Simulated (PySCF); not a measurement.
## NMR parameters of AlI3

AlI3, point group D3h.

Cartesian coordinates in Å; atom numbers follow the order of the lines, from 1:
```xyz
4

Al    0.0229   -0.0235   -0.0076
I     2.4740   -0.0082    0.0125
I    -1.2155    2.0904   -0.0343
I    -1.1981   -2.1492   -0.0010
```

GIAO calculations in PySCF on the PBE0-D3(BJ)/def2-SVP structure: isolated species, scalar relativity only through the core potential, equivalent atoms averaged; basis pcSseg-1 (pcSseg-2 on Al, def2-TZVP on I).

(1) Give the isotropic shieldings (ppm) with B3LYP, PBE, PBE0.

(2) And the chemical shifts, against references computed in the same way?

(3) Which part of the shielding of Al1 depends on the functional?

Answers

(1) 
| atoms | environment | B3LYP | PBE | PBE0 |
| --- | --- | --- | --- | --- |
| Al1 | aluminium bonded to 3 I | 302.6 | 306.9 | 319.6 |
| HOMO–LUMO gap (eV) | – | 5.33 | 3.94 | 5.81 |

(2) 
```csv
atoms,"nucleus, reference",B3LYP,PBE,PBE0
Al1,"27Al, [Al(H2O)6]3+",268.6,253.9,256.5
```

(3) Diamagnetic: B3LYP 792, PBE 792, PBE0 791 ppm; paramagnetic: B3LYP -489, PBE -485, PBE0 -472 ppm. The diamagnetic part, set mainly by inner electrons, hardly moves; the paramagnetic part goes with low-lying magnetically allowed excitations and carries the spread.

I is described by an effective core potential, so it has no shielding of its own here; spin–orbit effects on the atoms bonded to it, which can be large, are absent, and the values of these neighbours are rough.

Run times: 3 timed runs behind this (inputs of 4 atoms) took 19 to 26 s of wall time each, on one thread of Arm Neoverse V1. The hosts were shared, so the times are rough.
